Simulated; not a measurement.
Results at the PBE0-D4/def2-TZVP geometry: HOMO energy (PBE0/def2-TZVPP) -8.29 eV; LUMO energy (PBE/def2-TZVPP) -3.77 eV; HOMO energy (B3LYP/def2-TZVPP) -8.08 eV.

Each molecule was computed in one conformer, which needn't be the lowest.

Q: Which molecule gave them?
A. `FC(F)(F)C1=CC(C(F)(F)F)=[O+][Al-]([Cl])([Cl])[O]1`
B. `[F][Zn-]1[O]C(C(F)(F)F)=CC(C(F)(F)F)=[O+]1`
C. `CC1=CC(C(F)(F)F)=[O+][Ti-]([OH])([F])([Cl])[O]1`
D. `CC1=CC(C)=[O+][Ti-]([CH3])([CH3])([CH3])[O]1`

A: C. The others give `FC(F)(F)C1=CC(C(F)(F)F)=[O+][Al-]([Cl])([Cl])[O]1`: -8.91, -4.72, -8.64; `[F][Zn-]1[O]C(C(F)(F)F)=CC(C(F)(F)F)=[O+]1`: -8.71, -4.22, -8.52; `CC1=CC(C)=[O+][Ti-]([CH3])([CH3])([CH3])[O]1`: -6.72, -2.73, -6.50.

B3LYP here is the variant with VWN-RPA as its local correlation; programs differ in this.

Wall time of a run on species here: PBE0-D4/def2-TZVP vibrational analysis, 2.5 min. It ran on one NVIDIA H100 GPU, with 11 threads (processor not recorded). Development build of the program.
